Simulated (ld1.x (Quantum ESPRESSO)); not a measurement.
Pseudopotential generation for Br: TM semilocal, revPBE, scalar-relativistic.

Br, norm-conserving Troullier–Martins (semilocal form), made with ld1.x (Quantum ESPRESSO) 7.5 (revPBE, scalar-relativistic). Core [Ar], reference 3d10 4s1 4p6. Waves: 4s (bound): rc 1.45 bohr; 4p (bound): rc 1.50 bohr; 3d (bound): rc 0.95 bohr. Local part: the d channel. Core correction: none.

(1) Tests: 3d10 4s2 4p5; 3d10 4s2 4p4; 3d10 4s2 4p3; 3d10 4s2 4p2; 3d10 4s2 4p1; 3d10 4s2 4p5.3; 3d9 4s2 4p5. Which has the largest error in its energy relative to the reference configuration, and how large is it?

Results:

(1) 3d9 4s2 4p5, with -604 meV (all-electron minus pseudo) on +66.03 eV.

Timing: the run behind this took 1.8 s of wall time on one thread (processor not recorded).
